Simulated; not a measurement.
Species: Ge IV. Configuration: [Ne] 3s2 3p5 3d10 4s2 (not the ground configuration). Method: Dirac Kohn-Sham, BLYP, spin-unpolarised, spherical densities, finite nucleus; open shells fill j = l - 1/2 first; Fermi nuclear charge, rms radius 4.0742 fm; computed with a radial shooting solver on a logarithmic mesh with Libxc functionals.

Normalised radial functions P(r) = r R(r) (large component), r in bohr:

```
   r/bohr * 3s1/2 (the largest magnitude, 1.42, reaches the edge; | marks zero)
 0.005904                             |   *
 0.007688                             |    *
  0.01001                             |     *
  0.01314                             |      *
  0.01711                             |       *
  0.02228                             |       *
  0.02901                             |       *
  0.03777                             |      *
  0.04958                             |  *
  0.06456                            *|
  0.08407                      *      |
   0.1095                 *           |
   0.1437              *              |
   0.1871                 *           |
   0.2436                           * |
   0.3172                             |          *
   0.4131                             |                     *
   0.5422                             |                          *
    0.706                             |                      *
   0.9193                             |             *
    1.197                             |      *
    1.559                             | *
    2.046                             *
    2.664                             *
    3.469                             *
    4.517                             *
    5.882                             *
```

3s1/2: eigenvalue -213.29 eV, 2 radial nodes at r = 0.0607, 0.257 bohr, <r> = 0.619 bohr, 90 % of the charge inside 0.924 bohr.

Time and hardware: the run behind this took 0.15 s (wall time) on one thread (processor not recorded).
